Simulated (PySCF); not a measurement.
**Computed properties of C₂H₇O₂, SMILES OCC[OH2+], charge +1**

C₂H₇O₂, SMILES [OH2+]CCO, charge +1. Geometry optimised at PBE0-D3(BJ)/def2-SVP. The isomer is the one that the SMILES or the coordinates give; other isomers of the formula were not compared. One conformer was computed; it need not be the lowest. All values are computed for the isolated molecule unless a solvent is named; none is compared with measurement here.

**Structure.** All 27 harmonic modes at PBE0-D3(BJ)/def2-SVP (PySCF) are real, so it is a minimum. With heavy atoms numbered as in [OH:1][CH2:2][CH2:3][OH2+:4], the shortest bond between them is O1–C2 at 1.426 Å and the longest C2–C3 at 1.525 Å.

**Vibrations.** The strongest infrared lines (harmonic, unscaled, degenerate partners summed) lie at 2325 cm⁻¹ (661 km/mol, H 94 %), 3777 cm⁻¹ (330 km/mol, H 94 %), 455 cm⁻¹ (280 km/mol, H 50 %, O 46 %). The softest mode is at 197 cm⁻¹ and the zero-point energy is 61.4 kcal/mol.

**Electronic structure.** HF/def2-TZVP (PySCF) places the frontier levels at -18.60 and -1.84 eV, a gap of 16.76 eV and a mean polarisability of 29.9 bohr³. PBE/def2-TZVP (PySCF) at the same geometry gives -12.86 and -6.04 eV, so its gap is 9.94 eV narrower. An orbital gap is neither the optical nor the fundamental gap.

**Excitations.** TDA-M06-2X/def2-SVPD (PySCF) has S1 at 8.56 eV (145 nm, f = 0.002, dark); the most intense of the 10 singlets computed lies at 11.09 eV (f = 0.06). T1 (TDA) is at 8.20 eV, 0.36 eV under S1. TDA-PBE/def2-SVPD (PySCF) puts S1 at 6.98 eV. No vertical singlet excitation falls in the visible range (under 3.1 eV).

**NMR.** GIAO shifts at PBE0/pcSseg-1 (PySCF) (non-relativistic, atoms alike by connectivity averaged): ¹³C from 60.0 to 71.3 ppm against TMS; ¹H from 3.6 to 10.2 ppm against TMS.

**Solvation.** SMD-B3LYP/6-31G* (PySCF) gives -70.2 kcal/mol in water, -52.9 kcal/mol in chlorobenzene, -62.1 kcal/mol in N,N-dimethylformamide (1 M in both phases, gas-phase geometry); of these solvents water holds the molecule best.
